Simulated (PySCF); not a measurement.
C4H6NO, charge -1, singlet, geometry from GFN2-xTB (a state made from the parent by changing its charge); CASSCF(4,3)/6-31G in PySCF.

The PySCF input:
```python
from pyscf import gto, scf, mcscf
import numpy

mol = gto.Mole()
mol.atom = '''
    O     1.949934   -0.632909   -0.493816
    C     0.766880   -0.344827   -0.253292
    C     0.391553    1.112834    0.237717
    C    -1.044418    0.946049    0.697623
    C    -1.473186   -0.374263   -0.002419
    N    -0.288516   -1.098459   -0.355028
    H     0.477308    1.796294   -0.612859
    H     1.072942    1.448895    1.021623
    H    -1.089784    0.818271    1.783216
    H    -1.697608    1.780447    0.423364
    H    -2.069282   -0.145359   -0.908055
    H    -2.118408   -0.984816    0.650662
'''
mol.basis = '6-31g'
mol.charge = -1
mol.spin = 0
mol.verbose = 4
mol.build()

mf = scf.RHF(mol)
mf.kernel()
mc = mcscf.CASSCF(mf, 3, 4)
mc.fix_spin_(ss=0.0)
mc.kernel()
occ = numpy.linalg.eigvalsh(mc.fcisolver.make_rdm1(mc.ci, mc.ncas, mc.nelecas))[::-1]
ss = mc.fcisolver.spin_square(mc.ci, mc.ncas, mc.nelecas)[0]
print('natural occupations', occ.round(4), ' <S^2>', round(ss, 4))
```

The log (banner, timings and long lists left out):

```
PySCF version 2.14.0

[INPUT] verbose = 4
[INPUT] num. atoms = 12
[INPUT] num. electrons = 46
[INPUT] charge = -1
[INPUT] spin (= nelec alpha-beta = 2S) = 0
[INPUT] symmetry False subgroup None
[INPUT] Mole.unit = angstrom
[INPUT] Symbol           X                Y                Z      unit          X                Y                Z       unit  Magmom
[...]
nuclear repulsion = 228.814797026654
number of shells = 42
number of NR pGTOs = 156
number of NR cGTOs = 66
basis = 6-31g
ecp = {}

******** <class 'pyscf.scf.hf.RHF'> ********
method = RHF
initial guess = minao
damping factor = 0
level_shift factor = 0
DIIS = <class 'pyscf.scf.diis.CDIIS'>
diis_start_cycle = 1
diis_space = 8
diis_damp = 0
SCF conv_tol = 1e-09
SCF conv_tol_grad = None
SCF max_cycles = 50
direct_scf = True
direct_scf_tol = 1e-13
Set gradient conv threshold to 3.16228e-05
Initial guess from minao.
init E= -285.508820187815
[...]
cycle= 1 E= -283.983618762711  delta_E= 1.53  |g|= 0.755  |ddm|= 3.39
[...]
cycle= 2 E= -284.071993287766  delta_E= -0.0884  |g|= 0.522  |ddm|= 1.65
[...]
cycle= 3 E= -284.123840187497  delta_E= -0.0518  |g|= 0.0608  |ddm|= 0.702
[...]
cycle= 4 E= -284.1250303562  delta_E= -0.00119  |g|= 0.0308  |ddm|= 0.134
[...]
cycle= 5 E= -284.125256020594  delta_E= -0.000226  |g|= 0.00469  |ddm|= 0.0417
[...]
cycle= 6 E= -284.125270656892  delta_E= -1.46e-05  |g|= 0.00208  |ddm|= 0.0207
[...]
cycle= 7 E= -284.125272935497  delta_E= -2.28e-06  |g|= 0.000724  |ddm|= 0.00715
[...]
cycle= 8 E= -284.125273382529  delta_E= -4.47e-07  |g|= 0.000251  |ddm|= 0.00337
[...]
cycle= 9 E= -284.125273432792  delta_E= -5.03e-08  |g|= 6.75e-05  |ddm|= 0.00111
[...]
cycle= 10 E= -284.125273436475  delta_E= -3.68e-09  |g|= 2.14e-05  |ddm|= 0.00027
[...]
cycle= 11 E= -284.125273436756  delta_E= -2.82e-10  |g|= 4.82e-06  |ddm|= 7.22e-05
[...]
Extra cycle  E= -284.125273436765  delta_E= -8.53e-12  |g|= 2.75e-06  |ddm|= 9.36e-06
converged SCF energy = -284.125273436765

******** <class 'pyscf.mcscf.mc1step.CASSCF'> ********
CAS (2e+2e, 3o), ncore = 21, nvir = 42
max_cycle_macro = 50
max_cycle_micro = 4
conv_tol = 1e-07
conv_tol_grad = None
orbital rotation max_stepsize = 0.02
orbital rotation threshold for CI restart = 0.01
augmented hessian ah_max_cycle = 30
augmented hessian ah_conv_tol = 1e-12
augmented hessian ah_linear dependence = 1e-14
augmented hessian ah_level shift = 1e-08
augmented hessian ah_start_tol = 2.5
augmented hessian ah_start_cycle = 3
augmented hessian ah_grad_trust_region = 3
kf_trust_region = 3
kf_interval = 4
ci_response_space = 4
ci_grad_trust_region = 3
with_dep4 0
natorb = False
canonicalization = True
sorting_mo_energy = False
ao2mo_level = 2
internal_rotation = False
******** <class 'pyscf.fci.addons.SpinPenaltyFCISolver'> ********
max. cycles = 50
conv_tol = 1e-08
davidson only = True
linear dependence = 1e-12
level shift = 0.001
max iter space = 12
nroots = 1
pspace_size = 400
spin = None
CASCI E = -284.125282159708  S^2 = 0.0000000
Set conv_tol_grad to 0.000316228
macro iter   1 (  7 JK    2 micro), CASSCF E = -284.125284011461  dE = -1.85175298e-06  S^2 = 0.0000000
               |grad[o]|=6.76e-05  |grad[c]|=0.00182  |ddm|=0.000744  |maxRot[o]|=0.0467
macro iter   2 (  7 JK    2 micro), CASSCF E = -284.125286609285  dE = -2.59782388e-06  S^2 = 0.0000000
               |grad[o]|=7.55e-05  |grad[c]|=0.00182  |ddm|=0.000548  |maxRot[o]|=0.0551
macro iter   3 (  7 JK    2 micro), CASSCF E = -284.125340694494  dE = -5.40852093e-05  S^2 = 0.0000000
               |grad[o]|=0.000102  |grad[c]|=0.00118  |ddm|=0.00466  |maxRot[o]|=0.0579
macro iter   4 (  7 JK    2 micro), CASSCF E = -284.125631167899  dE = -2.90473405e-04  S^2 = 0.0000000
               |grad[o]|=0.000569  |grad[c]|=0.00202  |ddm|=0.00959  |maxRot[o]|=0.0697
macro iter   5 ( 21 JK    4 micro), CASSCF E = -284.135400478956  dE = -9.76931106e-03  S^2 = 0.0000000
               |grad[o]|=0.00227  |grad[c]|=0.0249  |ddm|=0.0826  |maxRot[o]|=0.295
macro iter   6 ( 21 JK    4 micro), CASSCF E = -284.145122698386  dE = -9.72221943e-03  S^2 = 0.0000000
               |grad[o]|=0.0189  |grad[c]|=0.0396  |ddm|=0.0254  |maxRot[o]|=0.241
macro iter   7 ( 21 JK    4 micro), CASSCF E = -284.146218871180  dE = -1.09617279e-03  S^2 = 0.0000000
               |grad[o]|=0.0137  |grad[c]|=0.0369  |ddm|=0.0266  |maxRot[o]|=0.249
macro iter   8 ( 21 JK    4 micro), CASSCF E = -284.146449380797  dE = -2.30509617e-04  S^2 = 0.0000000
               |grad[o]|=0.0112  |grad[c]|=0.00644  |ddm|=0.00531  |maxRot[o]|=0.0617
macro iter   9 ( 21 JK    4 micro), CASSCF E = -284.146556850144  dE = -1.07469346e-04  S^2 = 0.0000000
               |grad[o]|=0.0088  |grad[c]|=0.00326  |ddm|=0.0032  |maxRot[o]|=0.099
macro iter  10 ( 21 JK    4 micro), CASSCF E = -284.146612803242  dE = -5.59530986e-05  S^2 = 0.0000000
               |grad[o]|=0.00686  |grad[c]|=0.00666  |ddm|=0.00226  |maxRot[o]|=0.0249
macro iter  11 ( 21 JK    4 micro), CASSCF E = -284.146668891122  dE = -5.60878794e-05  S^2 = 0.0000000
               |grad[o]|=0.00577  |grad[c]|=0.00714  |ddm|=0.00152  |maxRot[o]|=0.0269
macro iter  12 ( 21 JK    4 micro), CASSCF E = -284.146722187980  dE = -5.32968582e-05  S^2 = 0.0000000
               |grad[o]|=0.00512  |grad[c]|=0.0108  |ddm|=0.0018  |maxRot[o]|=0.0297
macro iter  13 ( 21 JK    4 micro), CASSCF E = -284.146755403789  dE = -3.32158087e-05  S^2 = 0.0000000
               |grad[o]|=0.00446  |grad[c]|=0.00819  |ddm|=0.00153  |maxRot[o]|=0.0231
macro iter  14 ( 21 JK    4 micro), CASSCF E = -284.146756841196  dE = -1.43740704e-06  S^2 = 0.0000000
               |grad[o]|=0.00392  |grad[c]|=0.00674  |ddm|=0.00115  |maxRot[o]|=0.0301
macro iter  15 ( 17 JK    4 micro), CASSCF E = -284.146848632693  dE = -9.17914978e-05  S^2 = 0.0000000
               |grad[o]|=0.00341  |grad[c]|=0.0108  |ddm|=0.0022  |maxRot[o]|=0.0688
macro iter  16 ( 21 JK    4 micro), CASSCF E = -284.146947080654  dE = -9.84479602e-05  S^2 = 0.0000000
[...]
               |grad[o]|=0.00994  |grad[c]|=0.00611  |ddm|=0.00565  |maxRot[o]|=0.024
macro iter  22 ( 21 JK    4 micro), CASSCF E = -284.148697170142  dE =  9.66053540e-05  S^2 = 0.0000000
               |grad[o]|=0.00628  |grad[c]|=0.0052  |ddm|=0.00425  |maxRot[o]|=0.0258
macro iter  23 ( 21 JK    4 micro), CASSCF E = -284.149082615160  dE = -3.85445019e-04  S^2 = 0.0000000
               |grad[o]|=0.0046  |grad[c]|=0.00485  |ddm|=0.00223  |maxRot[o]|=0.0851
macro iter  24 ( 21 JK    4 micro), CASSCF E = -284.149240853384  dE = -1.58238224e-04  S^2 = 0.0000000
               |grad[o]|=0.00425  |grad[c]|=0.00448  |ddm|=0.0029  |maxRot[o]|=0.0407
macro iter  25 ( 21 JK    4 micro), CASSCF E = -284.149355183088  dE = -1.14329705e-04  S^2 = 0.0000000
               |grad[o]|=0.00354  |grad[c]|=0.00432  |ddm|=0.00489  |maxRot[o]|=0.0279
macro iter  26 ( 21 JK    4 micro), CASSCF E = -284.149377235624  dE = -2.20525356e-05  S^2 = 0.0000000
               |grad[o]|=0.00315  |grad[c]|=0.0046  |ddm|=0.00512  |maxRot[o]|=0.00737
macro iter  27 ( 21 JK    4 micro), CASSCF E = -284.149389797252  dE = -1.25616284e-05  S^2 = 0.0000000
               |grad[o]|=0.00301  |grad[c]|=0.00494  |ddm|=0.00548  |maxRot[o]|=0.00726
macro iter  28 ( 21 JK    4 micro), CASSCF E = -284.149401399456  dE = -1.16022035e-05  S^2 = 0.0000000
               |grad[o]|=0.00304  |grad[c]|=0.00505  |ddm|=0.00581  |maxRot[o]|=0.00738
macro iter  29 ( 21 JK    4 micro), CASSCF E = -284.149412167080  dE = -1.07676244e-05  S^2 = 0.0000000
               |grad[o]|=0.00313  |grad[c]|=0.00505  |ddm|=0.00593  |maxRot[o]|=0.00813
macro iter  30 ( 21 JK    4 micro), CASSCF E = -284.149421580373  dE = -9.41329250e-06  S^2 = 0.0000000
               |grad[o]|=0.00319  |grad[c]|=0.005  |ddm|=0.00592  |maxRot[o]|=0.00906
macro iter  31 ( 21 JK    4 micro), CASSCF E = -284.149428661074  dE = -7.08070127e-06  S^2 = 0.0000000
               |grad[o]|=0.00322  |grad[c]|=0.0049  |ddm|=0.00586  |maxRot[o]|= 0.01
macro iter  32 ( 21 JK    4 micro), CASSCF E = -284.149432046091  dE = -3.38501741e-06  S^2 = 0.0000000
               |grad[o]|=0.00322  |grad[c]|=0.00476  |ddm|=0.0058  |maxRot[o]|=0.0112
macro iter  33 ( 21 JK    4 micro), CASSCF E = -284.149429697059  dE =  2.34903234e-06  S^2 = 0.0000000
               |grad[o]|=0.00323  |grad[c]|=0.00459  |ddm|=0.00572  |maxRot[o]|=0.0126
macro iter  34 ( 21 JK    4 micro), CASSCF E = -284.149660543175  dE = -2.30846116e-04  S^2 = 0.0000000
               |grad[o]|=0.00323  |grad[c]|=0.00122  |ddm|=0.00144  |maxRot[o]|=0.0479
macro iter  35 ( 21 JK    4 micro), CASSCF E = -284.149673797570  dE = -1.32543955e-05  S^2 = 0.0000000
               |grad[o]|=0.00262  |grad[c]|=0.00219  |ddm|=0.003  |maxRot[o]|=0.00742
macro iter  36 ( 21 JK    4 micro), CASSCF E = -284.149660806110  dE =  1.29914596e-05  S^2 = 0.0000000
               |grad[o]|=0.00242  |grad[c]|=0.00309  |ddm|=0.00359  |maxRot[o]|=0.0111
macro iter  37 ( 21 JK    4 micro), CASSCF E = -284.149845464343  dE = -1.84658233e-04  S^2 = 0.0000000
               |grad[o]|=0.00237  |grad[c]|=0.00104  |ddm|=0.00171  |maxRot[o]|=0.045
macro iter  38 ( 19 JK    4 micro), CASSCF E = -284.149946198334  dE = -1.00733990e-04  S^2 = 0.0000000
               |grad[o]|=0.00221  |grad[c]|=0.00173  |ddm|=0.00268  |maxRot[o]|=0.0244
macro iter  39 ( 21 JK    4 micro), CASSCF E = -284.149931603184  dE =  1.45951500e-05  S^2 = 0.0000000
               |grad[o]|=0.00216  |grad[c]|=0.00272  |ddm|=0.00323  |maxRot[o]|=0.0113
macro iter  40 ( 21 JK    4 micro), CASSCF E = -284.150066280996  dE = -1.34677812e-04  S^2 = 0.0000000
               |grad[o]|=0.00198  |grad[c]|=0.000712  |ddm|=0.00175  |maxRot[o]|= 0.04
macro iter  41 ( 21 JK    4 micro), CASSCF E = -284.150061752874  dE =  4.52812134e-06  S^2 = 0.0000000
               |grad[o]|=0.00202  |grad[c]|=0.0015  |ddm|=0.00259  |maxRot[o]|=0.00496
macro iter  42 ( 25 JK    4 micro), CASSCF E = -284.150140872651  dE = -7.91197764e-05  S^2 = 0.0000000
               |grad[o]|=0.00171  |grad[c]|=0.00141  |ddm|=0.00263  |maxRot[o]|=0.0272
macro iter  43 ( 20 JK    4 micro), CASSCF E = -284.150182108233  dE = -4.12355826e-05  S^2 = 0.0000000
               |grad[o]|=0.00168  |grad[c]|=0.00117  |ddm|=0.0027  |maxRot[o]|=0.00914
macro iter  44 ( 21 JK    4 micro), CASSCF E = -284.150165673517  dE =  1.64347158e-05  S^2 = 0.0000000
               |grad[o]|=0.00149  |grad[c]|=0.00241  |ddm|=0.00223  |maxRot[o]|=0.00826
macro iter  45 ( 21 JK    4 micro), CASSCF E = -284.150256745040  dE = -9.10715229e-05  S^2 = 0.0000000
               |grad[o]|=0.00152  |grad[c]|=0.000293  |ddm|=0.00115  |maxRot[o]|=0.0291
macro iter  46 ( 21 JK    4 micro), CASSCF E = -284.150255613072  dE =  1.13196847e-06  S^2 = 0.0000000
               |grad[o]|=0.00146  |grad[c]|=0.00144  |ddm|=0.00206  |maxRot[o]|=0.00244
macro iter  47 ( 20 JK    4 micro), CASSCF E = -284.150351086105  dE = -9.54730327e-05  S^2 = 0.0000000
               |grad[o]|=0.00135  |grad[c]|=0.000866  |ddm|=0.00204  |maxRot[o]|=0.0357
macro iter  48 ( 21 JK    4 micro), CASSCF E = -284.150355528830  dE = -4.44272541e-06  S^2 = 0.0000000
               |grad[o]|=0.00131  |grad[c]|=0.00109  |ddm|=0.00228  |maxRot[o]|=0.00454
macro iter  49 ( 21 JK    4 micro), CASSCF E = -284.150353563446  dE =  1.96538360e-06  S^2 = 0.0000000
               |grad[o]|=0.00114  |grad[c]|=0.00276  |ddm|=0.0016  |maxRot[o]|=0.00276
macro iter  50 ( 21 JK    4 micro), CASSCF E = -284.150414003698  dE = -6.04402514e-05  S^2 = 0.0000000
               |grad[o]|=0.00118  |grad[c]|=0.000268  |ddm|=0.000838  |maxRot[o]|=0.0287
1-step CASSCF not converged,  50 macro (981 JK 191 micro) steps
CASSCF canonicalization
Density matrix diagonal elements [1.98912011 1.95392208 0.05695781]
CASSCF energy = -284.150414003698
CASCI E = -284.150414003698  E(CI) = -3.10604067844167  S^2 = 0.0000000
natural occupations [1.9904 1.9538 0.0559]  <S^2> 0.0
```

Convergence was not reached.
